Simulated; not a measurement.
Correlation energies from several functionals, in hartree. Species: Au+ [Xe] 4f14 5d10; S+ [Ne] 3s2 3p3; At2+ [Hg] 6p3; Ra2+ [Rn]. Calculated with a radial shooting solver on a logarithmic mesh with Libxc functionals: non-relativistic Kohn-Sham, PBE, spin-polarised, spherical densities, point nucleus. Every spin shell is full or empty, so the densities are truly spherical. Functionals are evaluated on that one density, not self-consistently.

functional      Au+        S+     At2+     Ra2+
PW92        -8.1735   -1.1567  -8.7635  -9.1254
Chachiyo    -8.0836   -1.1333  -8.6691  -9.0294
PBE         -4.8160  -0.54127  -5.1650  -5.3955
PBEsol      -5.3874  -0.63551  -5.7780  -6.0316
OP (B88)    -4.1844  -0.56329  -4.4407  -4.6355
TPSS        -4.8136  -0.54702  -5.1606  -5.3931
revTPSS     -4.8533  -0.56135  -5.2024  -5.4366
SCAN        -4.8464  -0.53955  -5.1921  -5.4160

Run times: 4 timed runs behind this needed 0.12 to 0.3 s of wall time each, on one thread (processor not recorded).
